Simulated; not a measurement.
System: CsI, charge 0, multiplicity 1. SMILES: [Cs][I]
Geometry: optimised at B3LYP-D3(BJ)/def2-TZVP.

Wanted: vertical triplet-singlet gap, E(triplet) - E(singlet), in eV. Conventions: UHF or UKS for open shells; LANL2DZ with its own core potentials from Na on; no spin-orbit coupling; def2 sets with scalar-relativistic core potentials past Kr; each state is the SCF solution reached for its charge and spin. Ab initio and DFT rows: single points at B3LYP-D3(BJ) geometries. Levels can end on unlike triplets.

| species | coefficient | E at B3LYP/LANL2DZ, Eh | E at PBE0/def2-TZVPD, Eh |
|---|---|---|---|
| charge 0, triplet | +1 | -31.21772 | -317.82224 |
| charge 0, singlet | -1 | -31.34472 | -317.96460 |

 1 Eh = 27.2114 eV.

Question: Compute it at each level from the table.

Answer: 
- B3LYP/LANL2DZ: the sum of coefficient times E is 0.12700 Eh, or 3.456 eV. Result: 3.46 eV.
- PBE0/def2-TZVPD: the sum of coefficient times E is 0.14236 Eh, or 3.874 eV. Result: 3.87 eV.
